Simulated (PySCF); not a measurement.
# Bonding in `CC#C[C@H]1C=C[CH2][GeH2]1`

C7H10Ge.
SMILES with atom numbers: `[CH3:1][C:2]#[C:3][C@H:4]1[CH:5]=[CH:6][CH2:7][GeH2:8]1` (hydrogens: H9, H10, H11 on C1; H12 on C4; H13 on C5; H14 on C6; H15, H16 on C7; H17, H18 on Ge8)

Structure used (PBE0-D3(BJ)/def2-SVP), in Å, numbered top down from 1:
```
atom  x, y, z in Å
C1     3.1493   -0.3148   -0.2835
C2     1.7561   -0.3837   -0.6943
C3     0.5941   -0.4411   -1.0403
C4    -0.8054   -0.5036   -1.4274
C5    -1.5987   -1.5365   -0.6538
C6    -2.6775   -1.1833    0.0572
C7    -3.1354    0.2471    0.1128
Ge8   -1.8258    1.1654   -1.0363
H9     3.4134    0.6913    0.0798
H10    3.8257   -0.5559   -1.1194
H11    3.3592   -1.0273    0.5303
H12   -0.8716   -0.7115   -2.5110
H13   -1.2555   -2.5767   -0.6817
H14   -3.2374   -1.9443    0.6134
H15   -3.1339    0.6339    1.1455
H16   -4.1651    0.3624   -0.2636
H17   -2.4550    1.7696   -2.3067
H18   -0.9755    2.2244   -0.3169
```

Bond orders from the PBE0/pcSseg-1 density (PySCF). Geometry: PBE0-D3(BJ)/def2-SVP; no solvent, vibrations or thermal averaging. The calculation is non-relativistic, for germanium too.

(1) How far do the computed orders between heavy atoms stray from the drawn ones?

(2) Give the Mayer order of every bond between heavy atoms, beside its length.

## Answers

(1) The largest departure is 0.392, at C2–C3 (drawn triple, 2.608). Drawn single, order above 1.12: C1–C2 (1.238). Drawn single, order below 0.88: Ge8–C4 (0.859). Drawn double or triple, more than 0.30 short of the drawn order: C2–C3 (2.608).

(2) 
```json
{"bond": "C1–C2", "drawn as": "single", "length (Å)": "1.454", "Mayer order": "1.238"}
{"bond": "C2–C3", "drawn as": "triple", "length (Å)": "1.214", "Mayer order": "2.608"}
{"bond": "C3–C4", "drawn as": "single", "length (Å)": "1.453", "Mayer order": "0.955"}
{"bond": "C4–C5", "drawn as": "single", "length (Å)": "1.515", "Mayer order": "0.980"}
{"bond": "C5–C6", "drawn as": "double", "length (Å)": "1.339", "Mayer order": "1.913"}
{"bond": "C6–C7", "drawn as": "single", "length (Å)": "1.503", "Mayer order": "1.001"}
{"bond": "C7–Ge8", "drawn as": "single", "length (Å)": "1.969", "Mayer order": "0.939"}
{"bond": "Ge8–C4", "drawn as": "single", "length (Å)": "1.995", "Mayer order": "0.859"}
```

Bonds between the same two heavy elements. C–C: lowest C3–C4 (0.955, 1.453 Å), highest C2–C3 (2.608, 1.214 Å); in 2 of the 15 pairs the longer bond (by over 0.003 Å) has the higher order (by 0.02 or more). C–Ge: lowest Ge8–C4 (0.859, 1.995 Å), highest C7–Ge8 (0.939, 1.969 Å).

And the bonds to hydrogen?

C–H: 0.91 to 0.96 (8 bonds); Ge–H: 0.96 (2 bonds).

Sum the orders of all bonds at each heavy atom with more than one neighbour and set the sums beside the valence in the SMILES.

C1 4.018 (drawn 4), C2 3.846 (drawn 4), C3 3.563 (drawn 4), C4 3.700 (drawn 4), C5 3.852 (drawn 4), C6 3.872 (drawn 4), C7 3.794 (drawn 4), Ge8 3.710 (drawn 4). Orders between atoms that aren't bonded are not in these sums.

For a closed shell the Mayer order of atoms A and B is Σ (PS)μν (PS)νμ over the basis functions μ on A and ν on B, with P the density and S the overlap matrix.

Run time: the PBE0/pcSseg-1 NMR shielding run behind this (18 atoms in its input) took 74 s of wall time on one thread of Arm Neoverse N1, with a peak memory of 1.1 GiB. The host was shared, so the time is rough.
